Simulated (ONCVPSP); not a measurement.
Pseudopotential generation for Np (Z = 93): ONCV, PBE, scalar-relativistic.

| Item | Value |
| --- | --- |
| Element | neptunium (Np) |
| Generator | ONCVPSP 4.0.1 |
| Type | optimised norm-conserving Vanderbilt (ONCV) |
| Functional | PBE |
| Relativity | scalar-relativistic |
| Frozen core | [Xe] 4f14 5d10 |
| Valence charge | 15 |
| Reference configuration | 5f4 6s2 6p6 6d1 7s2 |
| Partial waves | 6s+7s: rc 1.90 bohr, ncon 3, nbas 7, qcut 5 1/bohr, 2 projectors; 6p: rc 2.40 bohr, ncon 3, nbas 6, qcut 5.6 1/bohr, 2 projectors, debl 2.7 Ha; 6d: rc 4.00 bohr, ncon 4, nbas 9, qcut 4.3 1/bohr, 2 projectors, debl 3.5 Ha; 5f: rc 1.50 bohr, ncon 4, nbas 8, qcut 10.3 1/bohr, 2 projectors, debl 2.9 Ha |
| Local potential | polynomial inside 1.40 bohr (lpopt 5, dvloc0 0 Ha) |
| Core correction | polynomial model core, fcfact 0.6 |

All-electron outer shells of the reference configuration (PBE, scalar-relativistic, ld1.x):

```csv
shell,level (eV),outermost node (bohr),outermost maximum (bohr)
5d,-104.66,0.42,0.78
6s,-49.96,0.76,1.32
6p,-23.99,0.87,1.58
7s,-4.30,1.71,3.42
5f,-4.27,0.43,1.02
6d,-2.26,1.05,2.35
```

What the tests gave:

```
Cutoffs needed             : 44 Ha and 50 Ha (the cutoffs (Ha) at which the residual kinetic energy of the hardest occupied pseudo-wave falls to 1 and 0.1 mHa per electron)
Ghost test                 : ghosts flagged at negative energy: s at -51.1 eV; GHOST(+) flagged for d at 49.6 eV, p at 78.3 eV, d at 98.8 eV; a true bound ghost makes a file unfit for plane-wave use
Configuration tests        : 1 of 4 tests not solved or not reliable
rms error of d²Exc/dni dnj : 4.86 mHa without and 0.75 mHa with the model core
```

Generation and tests took about 6.2 s on one core of a shared server CPU.
